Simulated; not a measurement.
The nuclear charge of the polonium ion Po+ is varied continuously with 83 electrons held in [Hg] 6p3. All-electron calculation, Dirac Kohn-Sham, PBE, spin-unpolarised, spherical densities, finite nucleus; open shells fill j = l - 1/2 first; Fermi nuclear charge, rms radius 5.5628 fm. Program: a radial shooting solver on a logarithmic mesh with Libxc functionals. By the Hellmann-Feynman theorem dE/dZ = E(electron-nucleus)/Z, the electronic potential at the nucleus (averaged over a nucleus of fixed radius).

\begin{tabular}{lrrrrr}
Z & E (hartree) & E(electron-nucleus)/Z (hartree) & HOMO & e(HOMO) (eV) & <r> HOMO (bohr) \\ \hline
83.5 & -21905.8630 & -665.264 & 6p3/2 & -7.527 & 2.956 \\
83.6 & -21972.4547 & -666.571 & 6p3/2 & -8.352 & 2.908 \\
83.7 & -22039.1772 & -667.879 & 6p3/2 & -9.195 & 2.863 \\
83.8 & -22106.0306 & -669.188 & 6p3/2 & -10.056 & 2.821 \\
83.9 & -22173.0150 & -670.499 & 6p3/2 & -10.935 & 2.780 \\
84 & -22240.1304 & -671.811 & 6p3/2 & -11.831 & 2.742 \\
84.1 & -22307.3772 & -673.124 & 6p3/2 & -12.743 & 2.706 \\
84.2 & -22374.7553 & -674.438 & 6p3/2 & -13.671 & 2.672 \\
84.3 & -22442.2649 & -675.754 & 6p3/2 & -14.615 & 2.639 \\
84.4 & -22509.9062 & -677.071 & 6p3/2 & -15.575 & 2.607 \\
84.5 & -22577.6792 & -678.390 & 6p3/2 & -16.549 & 2.577 \\
84.6 & -22645.5842 & -679.710 & 6p3/2 & -17.539 & 2.548 \\
84.7 & -22713.6212 & -681.031 & 6p3/2 & -18.543 & 2.521 \\
84.8 & -22781.7904 & -682.354 & 6p3/2 & -19.562 & 2.494 \\
84.9 & -22850.0920 & -683.678 & 6p3/2 & -20.594 & 2.468 \\
85 & -22918.5261 & -685.004 & 6p3/2 & -21.641 & 2.443 \\
\end{tabular}

The central difference of E at Z = 84 is -671.811 hartree, to compare with the third column; the second derivative is -13.1 hartree.

Cost: 16 timed runs behind this took 0.18 to 0.19 s of wall time each (median 0.18 s), on one thread (processor not recorded).
